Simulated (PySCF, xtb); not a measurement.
N-methylbut-3-yn-1-amine (C5H9N), SMILES C#CCCNC. The values are those of a single conformer.

Harmonic wavenumbers (cm⁻¹) from GFN2-xTB in xtb 6.7.1 at its own minimum, in rising order: 76, 110, 118, 237, 272, 302, 404, 460, 641, 664, 806, 831, 990, 998, 1028, 1073, 1101, 1144, 1173, 1204, 1260, 1273, 1349, 1406, 1422, 1451, 1489, 1496, 1501, 2297, 2797, 2849, 2938, 2954, 2970, 3001, 3022, 3340, 3399.

Task: What does PBE-D3(BJ)/def2-SVP (PySCF) give at its own minimum? (The exact figures need the calculation; the answer reports its results.)

Result: 92, 117, 120, 247, 280, 351, 401, 502, 637, 651, 753, 769, 954, 978, 1007, 1033, 1097, 1126, 1176, 1197, 1251, 1256, 1342, 1390, 1393, 1411, 1424, 1450, 1454, 2169, 2846, 2855, 2949, 2987, 2991, 3007, 3052, 3410, 3427. Paired by order, the mean absolute difference is 28 cm⁻¹ and the zero-point energies are 79.8 and 79.4 kcal/mol.
